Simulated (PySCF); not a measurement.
Structure problem from calculated spectra and properties.

Elements present: C, F, H and O. Monoisotopic mass: 108.0387 u.

| Property | Result |
| --- | --- |
| NMR, other nuclei | isotropic shieldings of nuclei other than C and H, by class: -126 (1 O), 139 (1 F), 398 (1 F) ppm [GIAO PBE0/pcSseg-1] |
| XPS | C1s 291.1, C1s 291.6, C1s 294.2, C1s 296.2, O1s 539.3, F1s 693.1, F1s 693.5 eV [ΔSCF SCAN, pcX-2 on the ionised atom, pcseg-1 elsewhere, spin-free X2C] |
| 1H NMR | chemical shifts (computed TMS as zero) by class: 5.42 (1 H), 2.17 (1 H), 1.95 (1 H), 1.15 (3 H) ppm [GIAO PBE0/pcSseg-1] |
| Rotational structure | rotational constants A, B, C: 3.323, 2.211, 1.821 GHz [GFN2-xTB] |
| UV, first state | lowest singlet excitation: 6.04 eV (205 nm, f = 0.003) [TDDFT PBE0/def2-SVPD] |
| 13C NMR | chemical shifts (computed TMS as zero) by class: 168.5 (1 C), 90.9 (1 C), 30.3 (1 C), 9.5 (1 C) ppm [GIAO PBE0/pcSseg-1] |
| Triplet | lowest triplet excitation (Tamm–Dancoff): 5.41 eV [TDA PBE0/def2-SVPD] |
| Polarisability | 52.7 au [PBE0/def2-SVPD] |
| UV, strongest line | among the 8 lowest singlet transitions: S2 at 7.89 eV (157 nm, f = 0.057) [TDDFT PBE0/def2-SVPD] |
| Dipole | 3.18 D [PBE0/def2-SVPD] |

Electronic properties: PySCF, gas phase, density fitting. Levels stand in brackets. One conformer (not necessarily the lowest) at the GFN2-xTB geometry, without solvent, vibrations or thermal averaging. Each NMR value is the plain mean over a class of atoms that symmetry, rotation or inversion makes alike.

Question: Which formula fits the mass and the elements?

Answer: C4H6F2O (calculated 108.0387). No other formula that holds each of these elements comes within 0.0003 u with a fitting electron parity and a possible valence count.

Question: Give a SMILES that accounts for the data.

Answer: Numbering: `[CH3:1][CH2:2][C@@H:3]([F:4])[C:5](=[O:6])[F:7]`. Its formula, C4H6F2O, gives 1 degree of unsaturation: 0 rings and 1 π bond in the structure found. 4 carbons fall into 4 classes; from least to most shielded: acyl halide carbon [C5] (168.5 ppm), sp3 C–F carbon [C3] (90.9 ppm), chain CH2 carbon [C2] (30.3 ppm), methyl carbon [C1] (9.5 ppm). Hydrogen classes from least to most shielded: 1 H on an sp3 C–F carbon, C3 (5.42 ppm), 1 H on a chain CH2 carbon, C2 (2.17 ppm), 1 H on a chain CH2 carbon, C2 (1.95 ppm), 3 H on a methyl carbon, C1 (1.15 ppm, a mean of values up to 0.7 ppm apart in this geometry). The other shieldings belong to: -126 ppm, carbonyl oxygen [O6]; 139 ppm, acyl fluorine [F7]; 398 ppm, alkyl fluorine [F4]. The core levels belong to: C1s 291.1 eV, methyl carbon [C1]; C1s 291.6 eV, chain CH2 carbon [C2]; C1s 294.2 eV, sp3 C–F carbon [C3]; C1s 296.2 eV, acyl halide carbon [C5]; O1s 539.3 eV, carbonyl oxygen [O6]; F1s 693.1 eV, alkyl fluorine [F4]; F1s 693.5 eV, acyl fluorine [F7]. S1 is mainly HOMO→LUMO (weight 0.94); the largest Löwdin shares of the orbital it empties are 0.54 on the carbonyl oxygen, 0.10 on the sp3 C–F carbon, 0.10 on the acyl halide carbon and 0.10 on the acyl fluorine, of the orbital it fills 0.38 on the acyl halide carbon, 0.32 on the carbonyl oxygen, 0.09 on the acyl fluorine and 0.07 on the sp3 C–F carbon. The optimised geometry has point group C1 and is an asymmetric top. Structure: `CC[C@@H](F)C(=O)F`. Computed isomers that give other values at the same levels: `CC(C)(F)C(=O)F` (13C chemical shifts (computed TMS as zero) by class: 170.8 (1 C), 93.8 (1 C), 27.0 (2 C) ppm); `F[C@@H]1CC[C@@H](F)O1` (rotational constant A: 5.236 GHz; this holds for the one conformer computed); `C=C(OC)C(F)F` (rotational constant A: 5.077 GHz; this holds for the one conformer computed). The assignments are read from this structure; whether some other isomer fits the data as well wasn't checked. The mirror image fits equally.

Shape of the structure used: `[CH3:1][CH2:2][C@@H:3]([F:4])[C:5](=[O:6])[F:7]`: C1–C2–C3–F4 -63°, C2–C3–C5–O6 -114°.

Timing: 6 timed runs behind this (inputs of 13 atoms) needed 16 s to 2.7 min of wall time each (median 44 s), on one thread of Arm Neoverse N1 or Arm Neoverse V1 (where recorded). Of these: PBE0/pcSseg-1 NMR shielding (2 runs), 16 to 40 s each; TDDFT PBE0/def2-SVPD, 47 s. Each time covers all that its run computed. Some hosts were shared with other jobs, which can slow a run.
